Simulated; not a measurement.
Reaction: BNH2F (SMILES [B](N)F, doublet) → BNH2F (SMILES [NH]BF, doublet)
Each species at its own B3LYP-D3(BJ)/def2-TZVP minimum, one conformer.

Total energies in hartree. Open shells are spin-unrestricted; no spin-orbit coupling. Cores are frozen in correlated methods. No relativity.

| species | HF/cc-pVTZ | CCSD(T)/cc-pVTZ | HF/cc-pVQZ | CCSD(T)/cc-pVQZ | CCSD(T)/cc-pVDZ | CCSDT(Q)/cc-pVDZ |
|---|---|---|---|---|---|---|
| 1: BNH2F (SMILES N[B]F, doublet) | -179.85295 | -180.42110 | -179.86759 | -180.47767 | -180.23243 | -180.23404 |
| 2: BNH2F (SMILES [NH]BF, doublet) | -179.84311 | -180.40017 | -179.85733 | -180.45539 | -180.21562 | -180.21730 |

Task: Work out the isomerisation energy (enthalpy at 298 K, B3LYP-D3(BJ) rigid-rotor harmonic-oscillator terms) in kcal/mol: take Hartree-Fock from cc-pVQZ, extrapolate the CCSD(T) correlation energy as X^-3 (X = 3, 4), and add CCSDT(Q) - CCSD(T) in cc-pVDZ. The further terms named in the bracket sum to -0.00420 hartree. 1 hartree = 627.51 kcal/mol.

Result: 
Species 1: correlation (64·(-0.61008) - 27·(-0.56815))/37 = -0.64068; step -0.00161; E1 = -179.86759 + (-0.64068) + (-0.00161) = -180.50988
Species 2: correlation (64·(-0.59806) - 27·(-0.55706))/37 = -0.62798; step -0.00168; E2 = -179.85733 + (-0.62798) + (-0.00168) = -180.48699
-1·E1 +1·E2 -0.00420 = 0.01869 hartree = 11.7 kcal/mol.
